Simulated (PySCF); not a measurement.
PySCF input for CH2N, SMILES C=[N], multiplicity 2, PBE/def2-TZVPD. Geometry optimised at B3LYP-D3(BJ)/def2-TZVPD. The isomer is the one that the SMILES or the coordinates give; other isomers of the formula were not compared.

```python
import numpy as np
from pyscf import gto, scf, dft, lo
from pyscf.data import radii
from pyscf.prop.polarizability import uks as pol

mol = gto.M(
    atom='''
    C     0.00000000    0.00000000    0.50091984
    N    -0.00000000    0.00000000   -0.73662350
    H    -0.00000000   -0.93600603    1.07542276
    H    -0.00000000    0.93600603    1.07542276
    ''',
    basis='def2-TZVPD',
    charge=0,
    spin=1,
    max_memory=1600,
    verbose=4,
)
mf = dft.UKS(mol, xc='pbe').density_fit(auxbasis='def2-universal-jkfit')
mf.grids.level = 3
mf.conv_tol = 1e-10
mf.max_cycle = 100
mf.kernel()
fine, coarse = mf.grids, dft.Grids(mol).set(level=1).build(with_non0tab=True)
for _ in range(3):  # follow internal instabilities
    mf.grids = coarse
    mo, _, stable, _ = mf.stability(return_status=True, nroots=4)
    mf.grids = fine
    if stable:
        break
    mf.kernel(mf.make_rdm1(mo, mf.mo_occ))
mf.analyze()

# [left out here: the lines that compute and print the populations, bond orders and multipoles]
```

Program output:

```
PySCF version 2.14.0

[INPUT] verbose = 4
[INPUT] num. atoms = 4
[INPUT] num. electrons = 15
[INPUT] charge = 0
[INPUT] spin (= nelec alpha-beta = 2S) = 1
[INPUT] symmetry False subgroup None
[INPUT] Mole.unit = angstrom
[INPUT] Symbol           X                Y                Z      unit          X                Y                Z       unit  Magmom
[INPUT]  1 C      0.000000000000   0.000000000000   0.500919840000 AA    0.000000000000   0.000000000000   0.946601307961 Bohr   0.0
[INPUT]  2 N      0.000000000000   0.000000000000  -0.736623500000 AA    0.000000000000   0.000000000000  -1.392016671919 Bohr   0.0
[INPUT]  3 H      0.000000000000  -0.936006030000   1.075422760000 AA    0.000000000000  -1.768795047641   2.032254484524 Bohr   0.0
[INPUT]  4 H      0.000000000000   0.936006030000   1.075422760000 AA    0.000000000000   1.768795047641   2.032254484524 Bohr   0.0

nuclear repulsion = 27.6564983993336
number of shells = 36
number of NR pGTOs = 126
number of NR cGTOs = 92
basis = def2-TZVPD
ecp = {}


[settings echo left out]
init E= -93.9449909839952
  alpha nocc = 8  HOMO = -0.220709584989073  LUMO = -0.0899587902812762
  beta  nocc = 7  HOMO = -0.354228000645087  LUMO = -0.220709584989084

WARN: HOMO -0.220709584989073 >= LUMO -0.220709584989084

cycle= 1 E= -93.8828293602203  delta_E= 0.0622  |g|= 0.166  |ddm|= 1.03
  alpha nocc = 8  HOMO = -0.170559129476676  LUMO = -0.0189565486437066
  beta  nocc = 7  HOMO = -0.249717403309645  LUMO = -0.101846214280759
  HOMO = -0.170559129477  LUMO = -0.101846214281  gap/eV = 1.86977
cycle= 2 E= -93.8584292896454  delta_E= 0.0244  |g|= 0.277  |ddm|= 0.452
  alpha nocc = 8  HOMO = -0.225504090024394  LUMO = -0.0541070020861021
  beta  nocc = 7  HOMO = -0.310512959489573  LUMO = -0.151491088305807
  HOMO = -0.225504090024  LUMO = -0.151491088306  gap/eV = 2.01400
cycle= 3 E= -93.8948714065588  delta_E= -0.0364  |g|= 0.108  |ddm|= 0.265
  alpha nocc = 8  HOMO = -0.224963975361074  LUMO = -0.0602607683498846
[...]
MO #59  energy= 2.26299616329498   | 2.28173238983434   occ= 0 | 0
MO #60  energy= 2.26588854372565   | 2.31096261357057   occ= 0 | 0
MO #61  energy= 2.30836998195314   | 2.33581444757895   occ= 0 | 0
MO #62  energy= 2.35167010183963   | 2.37421063301153   occ= 0 | 0
MO #63  energy= 2.41732318790194   | 2.43353058059291   occ= 0 | 0
MO #64  energy= 2.57307240662855   | 2.58512802143319   occ= 0 | 0
MO #65  energy= 2.66644774542054   | 2.71212041490485   occ= 0 | 0
MO #66  energy= 2.83388651246652   | 2.84084401918895   occ= 0 | 0
MO #67  energy= 2.92454093683162   | 2.92003637466094   occ= 0 | 0
MO #68  energy= 2.92526538455596   | 2.92472021825817   occ= 0 | 0
MO #69  energy= 2.9658702224696    | 2.96668843382793   occ= 0 | 0
MO #70  energy= 3.02911869598858   | 3.0369508160407    occ= 0 | 0
MO #71  energy= 3.11457134625423   | 3.12372687130916   occ= 0 | 0
MO #72  energy= 3.15930208312727   | 3.17527339627233   occ= 0 | 0
MO #73  energy= 3.22590913990604   | 3.22347965460801   occ= 0 | 0
MO #74  energy= 3.33008654324021   | 3.35419647792473   occ= 0 | 0
MO #75  energy= 3.50901136913388   | 3.51815565558403   occ= 0 | 0
MO #76  energy= 3.71340220602572   | 3.71936283349961   occ= 0 | 0
MO #77  energy= 3.7472044415217    | 3.80278646516661   occ= 0 | 0
MO #78  energy= 3.83235325261004   | 3.90203410999363   occ= 0 | 0
MO #79  energy= 4.05488446496822   | 4.09152773412695   occ= 0 | 0
MO #80  energy= 4.09312258685859   | 4.11763985723234   occ= 0 | 0
MO #81  energy= 4.28968025859394   | 4.33132761596182   occ= 0 | 0
MO #82  energy= 4.55985999133402   | 4.64289333526154   occ= 0 | 0
MO #83  energy= 4.60241361985945   | 4.67428302910749   occ= 0 | 0
MO #84  energy= 4.69970150119798   | 4.71196691887824   occ= 0 | 0
MO #85  energy= 4.71721385231257   | 4.75316001989432   occ= 0 | 0
MO #86  energy= 4.90055292738836   | 4.9685404824187    occ= 0 | 0
MO #87  energy= 5.19642358046953   | 5.20203325020135   occ= 0 | 0
MO #88  energy= 5.21672661302112   | 5.26155495762098   occ= 0 | 0
MO #89  energy= 5.24863011997953   | 5.27797407299621   occ= 0 | 0
MO #90  energy= 5.45527589455956   | 5.47001266189889   occ= 0 | 0
MO #91  energy= 22.2960974188671   | 22.2944486709896   occ= 0 | 0
MO #92  energy= 31.7208701500223   | 31.7417671654276   occ= 0 | 0

To work with the spin densities directly, `use mulliken_meta_spin()` only printing them here.

 ** Mulliken spin pop alpha/beta on meta-lowdin orthogonal AOs **
 ** Mulliken Spin Density (per AO)  **
spin_pop of  0 C 1s        0.00000
spin_pop of  0 C 2s       -0.01625
spin_pop of  0 C 3s       -0.00006
spin_pop of  0 C 4s       -0.00008
spin_pop of  0 C 5s       -0.00005
spin_pop of  0 C 6s       -0.00001
spin_pop of  0 C 2px      -0.06147
spin_pop of  0 C 2py      -0.02551
spin_pop of  0 C 2pz      -0.01774
spin_pop of  0 C 3px      -0.00006
spin_pop of  0 C 3py       0.00116
spin_pop of  0 C 3pz      -0.00012
spin_pop of  0 C 4px       0.00000
spin_pop of  0 C 4py       0.00007
spin_pop of  0 C 4pz      -0.00004
spin_pop of  0 C 3dxy      0.00000
spin_pop of  0 C 3dyz      0.00278
spin_pop of  0 C 3dz^2    -0.00006
spin_pop of  0 C 3dxz      0.00004
spin_pop of  0 C 3dx2-y2    0.00006
spin_pop of  0 C 4dxy     -0.00000
spin_pop of  0 C 4dyz      0.00012
spin_pop of  0 C 4dz^2     0.00001
spin_pop of  0 C 4dxz     -0.00000
spin_pop of  0 C 4dx2-y2    0.00000
spin_pop of  0 C 5dxy     -0.00000
spin_pop of  0 C 5dyz      0.00135
spin_pop of  0 C 5dz^2    -0.00012
spin_pop of  0 C 5dxz      0.00000
spin_pop of  0 C 5dx2-y2    0.00001
spin_pop of  0 C 4f-3      0.00006
spin_pop of  0 C 4f-2     -0.00000
spin_pop of  0 C 4f-1      0.00006
spin_pop of  0 C 4f+0      0.00001
spin_pop of  0 C 4f+1      0.00001
spin_pop of  0 C 4f+2      0.00006
spin_pop of  0 C 4f+3      0.00001
spin_pop of  1 N 1s       -0.00001
spin_pop of  1 N 2s        0.01617
spin_pop of  1 N 3s       -0.00087
spin_pop of  1 N 4s       -0.00008
spin_pop of  1 N 5s       -0.00001
spin_pop of  1 N 6s        0.00000
spin_pop of  1 N 2px       0.06141
spin_pop of  1 N 2py       0.82840
spin_pop of  1 N 2pz       0.00336
spin_pop of  1 N 3px      -0.00000
spin_pop of  1 N 3py       0.00307
spin_pop of  1 N 3pz      -0.00035
spin_pop of  1 N 4px      -0.00002
spin_pop of  1 N 4py       0.00013
spin_pop of  1 N 4pz      -0.00002
spin_pop of  1 N 3dxy      0.00000
spin_pop of  1 N 3dyz      0.00081
spin_pop of  1 N 3dz^2     0.00027
spin_pop of  1 N 3dxz      0.00014
spin_pop of  1 N 3dx2-y2   -0.00006
spin_pop of  1 N 4dxy      0.00000
spin_pop of  1 N 4dyz     -0.00001
spin_pop of  1 N 4dz^2     0.00009
spin_pop of  1 N 4dxz     -0.00000
spin_pop of  1 N 4dx2-y2   -0.00001
spin_pop of  1 N 5dxy     -0.00000
spin_pop of  1 N 5dyz      0.00023
spin_pop of  1 N 5dz^2     0.00001
spin_pop of  1 N 5dxz      0.00001
spin_pop of  1 N 5dx2-y2   -0.00001
spin_pop of  1 N 4f-3      0.00001
spin_pop of  1 N 4f-2     -0.00000
spin_pop of  1 N 4f-1      0.00000
spin_pop of  1 N 4f+0     -0.00015
spin_pop of  1 N 4f+1     -0.00002
spin_pop of  1 N 4f+2     -0.00000
spin_pop of  1 N 4f+3      0.00000
spin_pop of  2 H 1s        0.10074
spin_pop of  2 H 2s        0.00023
spin_pop of  2 H 3s        0.00006
spin_pop of  2 H 2px      -0.00002
spin_pop of  2 H 2py       0.00016
spin_pop of  2 H 2pz       0.00008
spin_pop of  2 H 3px      -0.00001
spin_pop of  2 H 3py       0.00012
spin_pop of  2 H 3pz       0.00026
spin_pop of  3 H 1s        0.10074
spin_pop of  3 H 2s        0.00023
spin_pop of  3 H 3s        0.00006
spin_pop of  3 H 2px      -0.00002
spin_pop of  3 H 2py       0.00016
spin_pop of  3 H 2pz       0.00008
spin_pop of  3 H 3px      -0.00001
spin_pop of  3 H 3py       0.00012
spin_pop of  3 H 3pz       0.00026
 ** Mulliken Spin Density (per atom)  **
spin density of  0 C =     -0.11576
spin density of  1 N =      0.91251
spin density of  2 H =      0.10162
spin density of  3 H =      0.10162
 ** Mulliken pop alpha/beta on meta-lowdin orthogonal AOs **
 ** Mulliken pop       alpha | beta **
pop of  0 C 1s        0.99992 | 0.99992
pop of  0 C 2s        0.49828 | 0.51453
pop of  0 C 3s        0.00385 | 0.00392
pop of  0 C 4s        0.00044 | 0.00052
pop of  0 C 5s        0.00006 | 0.00011
pop of  0 C 6s        0.00005 | 0.00006
pop of  0 C 2px       0.44566 | 0.50713
pop of  0 C 2py       0.54459 | 0.57010
pop of  0 C 2pz       0.48877 | 0.50651
pop of  0 C 3px       0.00002 | 0.00008
pop of  0 C 3py       0.00293 | 0.00177
pop of  0 C 3pz       0.00584 | 0.00597
pop of  0 C 4px       0.00006 | 0.00006
pop of  0 C 4py       0.00021 | 0.00014
pop of  0 C 4pz       0.00043 | 0.00047
pop of  0 C 3dxy     -0.00000 | -0.00000
pop of  0 C 3dyz      0.00297 | 0.00020
pop of  0 C 3dz^2     0.00122 | 0.00128
pop of  0 C 3dxz      0.00076 | 0.00072
pop of  0 C 3dx2-y2    0.00084 | 0.00078
pop of  0 C 4dxy     -0.00000 | 0.00000
pop of  0 C 4dyz      0.00013 | 0.00001
pop of  0 C 4dz^2     0.00014 | 0.00014
pop of  0 C 4dxz      0.00004 | 0.00005
pop of  0 C 4dx2-y2    0.00005 | 0.00004
pop of  0 C 5dxy     -0.00000 | 0.00000
pop of  0 C 5dyz      0.00136 | 0.00001
pop of  0 C 5dz^2     0.00018 | 0.00031
pop of  0 C 5dxz      0.00000 | 0.00000
pop of  0 C 5dx2-y2    0.00011 | 0.00010
pop of  0 C 4f-3      0.00025 | 0.00019
pop of  0 C 4f-2     -0.00000 | 0.00000
pop of  0 C 4f-1      0.00024 | 0.00018
pop of  0 C 4f+0      0.00079 | 0.00078
pop of  0 C 4f+1      0.00014 | 0.00013
pop of  0 C 4f+2      0.00040 | 0.00034
pop of  0 C 4f+3      0.00007 | 0.00006
pop of  1 N 1s        0.99994 | 0.99995
pop of  1 N 2s        0.82705 | 0.81087
pop of  1 N 3s        0.00728 | 0.00814
pop of  1 N 4s        0.00022 | 0.00030
pop of  1 N 5s        0.00015 | 0.00015
pop of  1 N 6s        0.00008 | 0.00008
pop of  1 N 2px       0.55155 | 0.49013
pop of  1 N 2py       0.92338 | 0.09498
pop of  1 N 2pz       0.71352 | 0.71016
pop of  1 N 3px       0.00000 | 0.00000
pop of  1 N 3py       0.00430 | 0.00122
pop of  1 N 3pz       0.00053 | 0.00088
pop of  1 N 4px       0.00004 | 0.00007
pop of  1 N 4py       0.00014 | 0.00001
pop of  1 N 4pz       0.00051 | 0.00052
pop of  1 N 3dxy     -0.00000 | -0.00000
pop of  1 N 3dyz      0.00093 | 0.00011
pop of  1 N 3dz^2     0.00480 | 0.00453
pop of  1 N 3dxz      0.00132 | 0.00119
pop of  1 N 3dx2-y2    0.00011 | 0.00016
pop of  1 N 4dxy      0.00000 | -0.00000
pop of  1 N 4dyz      0.00009 | 0.00010
pop of  1 N 4dz^2     0.00044 | 0.00034
pop of  1 N 4dxz      0.00000 | 0.00000
pop of  1 N 4dx2-y2    0.00000 | 0.00001
pop of  1 N 5dxy     -0.00000 | -0.00000
pop of  1 N 5dyz      0.00028 | 0.00005
pop of  1 N 5dz^2     0.00005 | 0.00004
pop of  1 N 5dxz      0.00004 | 0.00003
pop of  1 N 5dx2-y2    0.00000 | 0.00001
pop of  1 N 4f-3      0.00001 | 0.00000
pop of  1 N 4f-2     -0.00000 | -0.00000
pop of  1 N 4f-1      0.00001 | 0.00001
pop of  1 N 4f+0      0.00033 | 0.00047
pop of  1 N 4f+1      0.00003 | 0.00005
pop of  1 N 4f+2      0.00001 | 0.00001
pop of  1 N 4f+3      0.00001 | 0.00001
pop of  2 H 1s        0.47327 | 0.37253
pop of  2 H 2s        0.00324 | 0.00302
pop of  2 H 3s        0.00161 | 0.00155
pop of  2 H 2px       0.00011 | 0.00013
pop of  2 H 2py       0.00047 | 0.00031
pop of  2 H 2pz       0.00066 | 0.00058
pop of  2 H 3px       0.00001 | 0.00002
pop of  2 H 3py       0.00034 | 0.00022
pop of  2 H 3pz       0.00131 | 0.00105
pop of  3 H 1s        0.47327 | 0.37253
pop of  3 H 2s        0.00324 | 0.00302
pop of  3 H 3s        0.00161 | 0.00155
pop of  3 H 2px       0.00011 | 0.00013
pop of  3 H 2py       0.00047 | 0.00031
pop of  3 H 2pz       0.00066 | 0.00058
pop of  3 H 3px       0.00001 | 0.00002
pop of  3 H 3py       0.00034 | 0.00022
pop of  3 H 3pz       0.00131 | 0.00105
In total             8.00000 | 7.00000
 [note: PySCF takes these on meta-Lowdin orbitals]
 ** Mulliken atomic charges   ( Nelec_alpha | Nelec_beta ) **
charge of  0C =     -0.11740  (     3.00082      3.11658 )
charge of  1N =     -0.16174  (     4.03713      3.12462 )
charge of  2H =      0.13957  (     0.48103      0.37940 )
charge of  3H =      0.13957  (     0.48103      0.37940 )
Dipole moment(X, Y, Z, Debye):  0.00000, -0.00000,  2.46574
Mulliken charges [-0.2753 -0.1956  0.2355  0.2355] spin [-0.0568  0.8891  0.0838  0.0838]
lowdin charges [-0.2152  0.087   0.0641  0.0641] spin [0.1584 0.7337 0.054  0.054 ]
meta_lowdin charges [-0.1174 -0.1617  0.1396  0.1396] spin [-0.1158  0.9125  0.1016  0.1016]
bond order C1-N2: Mayer 1.916, Wiberg (Lowdin) 3.017
bond order C1-H3: Mayer 0.888, Wiberg (Lowdin) 0.891
bond order N2-H3: Mayer 0.063, Wiberg (Lowdin) 0.299
bond order C1-H4: Mayer 0.888, Wiberg (Lowdin) 0.891
bond order N2-H4: Mayer 0.063, Wiberg (Lowdin) 0.299
bond order H3-H4: Mayer 0.029, Wiberg (Lowdin) 0.129
dipole / D [ 0.     -0.      2.4657] traceless quadrupole (Buckingham) / D A [[-0.7696 -0.     -0.    ]
 [-0.      1.7974 -0.    ]
 [-0.     -0.     -1.0278]]
ESP charges [ 0.0651 -0.3066  0.1207  0.1207]
Isotropic polarizability 20.8841549925
Polarizability anisotropy 9.44126788315
```

The calculation finished and met its thresholds.
